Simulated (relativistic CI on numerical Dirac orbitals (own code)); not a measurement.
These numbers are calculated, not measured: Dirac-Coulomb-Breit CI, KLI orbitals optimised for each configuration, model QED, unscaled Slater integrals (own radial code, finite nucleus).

Configurations in the expansion (outside the closed core [Ne]): 3s²3p⁶3d¹⁰, 3s²3p⁶3d⁹4s, 3s²3p⁶3d⁹4p, 3s²3p⁶3d⁹4d, 3s²3p⁵3d¹⁰4s, 3s²3p⁶3d⁹4f, 3s²3p⁶3d⁸4s², 3s²3p⁵3d¹⁰4p, 3s²3p⁶3d⁸4s4p, 3s²3p⁵3d¹⁰4d, 3s²3p⁶3d⁸4s4d, 3s²3p⁶3d⁹5s, 3s²3p⁶3d⁸4p², 3s²3p⁵3d⁹4s², 3s²3p⁵3d¹⁰4f, 3s²3p⁶3d⁹5p, 3s3p⁶3d¹⁰4s, 3s²3p⁶3d⁸4p4d, 3s²3p⁶3d⁹5d, 3s²3p⁵3d⁹4s4p, 3s²3p⁶3d⁹5f, 3s²3p⁶3d⁹5g, 3s²3p⁶3d⁸4d², 3s3p⁶3d¹⁰4p, 3s²3p⁵3d⁹4s4d, 3s²3p⁵3d⁹4p², 3s²3p⁴3d¹⁰4s², 3s²3p⁶3d⁹6s, 3s3p⁶3d⁹4s², 3s²3p⁵3d¹⁰5s, 3s²3p⁵3d⁹4p4d, 3s²3p⁶3d⁹6p, 3s3p⁶3d¹⁰4d, 3s²3p⁶3d⁹6d, 3s²3p⁴3d¹⁰4s4p, 3s²3p⁵3d¹⁰5p. Levels of other configurations are missing.

At this charge energies of transitions that change n are usually good to better than 1 %, and those within a shell (Δn = 0) to a few per cent.

Outline of the computed level scheme of Sg LXXIX. Lowest level of each configuration: 3s²3p⁶3d¹⁰ ¹S0 at 0.00 eV; 3s²3p⁶3d⁹4s ³D3 at 3597.75 eV; 3s²3p⁶3d⁹4p ³P°2 at 3785.40 eV; 3s²3p⁵3d¹⁰4s ³P°2 at 4601.36 eV; 3s²3p⁶3d⁹4d ³P1 at 4741.12 eV; 3s²3p⁵3d¹⁰4p ³D2 at 4796.84 eV; 3s²3p⁶3d⁹4f ³P°0 at 5144.51 eV.

Some strong electric-dipole decays among the lowest 45 levels: 3s²3p⁵3d¹⁰4s ¹P°1 → 3s²3p⁶3d¹⁰ ¹S0 (1.2e+14 s⁻¹); 3s²3p⁶3d⁹4p ¹P°1 → 3s²3p⁶3d¹⁰ ¹S0 (1.1e+14 s⁻¹); 3s²3p⁶3d⁹4p ³D°1 → 3s²3p⁶3d¹⁰ ¹S0 (6.2e+13 s⁻¹); 3s²3p⁵3d¹⁰4p ³P1 → 3s²3p⁶3d⁹4p ³P°2 (2.1e+13 s⁻¹); 3s²3p⁶3d⁹4d ³G3 → 3s²3p⁶3d⁹4p ³F°2 (1.6e+13 s⁻¹); 3s²3p⁶3d⁹4d ³G4 → 3s²3p⁶3d⁹4p ³F°3 (1.6e+13 s⁻¹); 3s²3p⁶3d⁹4p ³F°3 → 3s²3p⁶3d⁹4s ³D2 (1.4e+13 s⁻¹); 3s²3p⁶3d⁹4p ³F°4 → 3s²3p⁶3d⁹4s ³D3 (1.4e+13 s⁻¹).

LS names give the leading component of a level, which can be under half, so a name can repeat, a term be missing and a line seem to break the LS rules.

Time and hardware: the calculation behind this needed 3 s of wall time on one thread (processor not recorded).
